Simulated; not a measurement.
`C[B](C)[ZnH]` + `CCBS` → `CCBSC` + `C[BH][ZnH]`  (substitution at a C–B bond)

Isolated molecules relaxed with PBE0-D4/def2-TZVP; ΔE leaves out vibrations. CBS: MP2 limit from def2 TZ/QZ plus the TZ coupled-cluster correction, frozen cores. This one scheme is used for every species. Functionals use def2-TZVPP. Scalar relativity is left out up to krypton. Each species was taken in one conformer, which may not be the lowest.

`C[B](C)[ZnH]`:

Cartesian coordinates in Å:
```
C 0.187 -0.695 -1.308
B 0.094 -0.084 0.131
C -0.144 1.457 0.287
Zn 0.108 -1.333 1.821
H 0.805 -1.592 -1.396
H -0.837 -1.035 -1.540
H 0.465 0.018 -2.092
H -1.233 1.570 0.418
H 0.133 2.055 -0.588
H 0.292 1.904 1.184
H 0.129 -2.264 3.081
```

`CCBS`:

```xyz
11

C     0.354    1.269    0.702
C     0.172    0.252   -0.425
B    -0.808   -0.913   -0.080
S    -0.571   -2.622   -0.511
H     0.826    0.812    1.576
H    -0.608    1.674    1.026
H     0.982    2.107    0.390
H    -0.280    0.761   -1.290
H     1.144   -0.112   -0.775
H    -1.836   -0.709    0.500
H     0.627   -2.520   -1.115
```

`CCBSC`:

Z-matrix (Å, degrees):
```
C
C 1 1.524
H 1 1.093 2 111.1
H 1 1.093 2 112.0 3 -120.4
H 1 1.093 2 111.1 3 119.1
B 2 1.566 1 115.4 3 -59.8
H 2 1.099 1 110.2 3 63.5
H 2 1.100 1 110.1 3 177.4
S 6 1.769 2 124.9 1 178.9
H 6 1.199 2 122.7 1 -1.3
C 9 1.808 6 105.4 2 -0.1
H 11 1.089 9 110.8 6 60.7
H 11 1.089 9 110.8 6 -61.2
H 11 1.089 9 107.5 6 179.8
```

`C[BH][ZnH]`:

Cartesian coordinates in Å:
```
C -0.176 -1.182 0.054
B -0.418 0.331 0.323
Zn 0.833 1.890 -0.280
H 0.839 -1.493 -0.195
H -0.599 -1.853 0.808
H -0.784 -1.357 -0.854
H -1.459 0.600 0.868
H 1.764 3.064 -0.724
```

Q: Is it downhill or uphill in electronic energy at CCSD(T)/CBS, and by how much? (An estimate is asked.)

A: Computed: Uphill: ΔE = +54.8 kJ/mol.

Q: What do these levels give: PBE-D4, r2SCAN-D4, ωB97M-V, PBE0, MP2/def2-TZVPP, HF/CBS(def2)? (Estimate.)

A: the program gave: PBE-D4 56.5, r2SCAN-D4 57.5, ωB97M-V 55.6, PBE0 57.0, MP2/def2-TZVPP 56.2, HF/CBS(def2) 51.1 kJ/mol.

Largest T1 diagnostic among the species: 0.014.

In def2-TZVPP, CCSD(T) changes the Hartree–Fock value by +4.3 kJ/mol (the triples alone add −0.3 kJ/mol) and MP2 by +4.6 kJ/mol.

Wall-clock times of runs on species here (8 to 14 atoms): PBE-D4/def2-TZVPP single point (4 runs), 2.5 to 3.7 s each on 2 to 4 threads; r2SCAN-D4/def2-TZVPP single point (4 runs), 4.5 to 6.5 s each on 2 to 4 threads; PBE0-D4/def2-TZVP relaxation (4 runs), 18 s to 2.6 min each on 2 to 4 threads; CCSD(T)/def2-TZVPP single point (2 runs), 2.9 s to 4.7 min each on 2 to 4 threads, plus one NVIDIA H100 GPU for one of the runs. They ran on Arm Neoverse V1 or Arm Neoverse V2 (where recorded). Some hosts and some GPUs were shared, so the times are rough. The program was a development build.
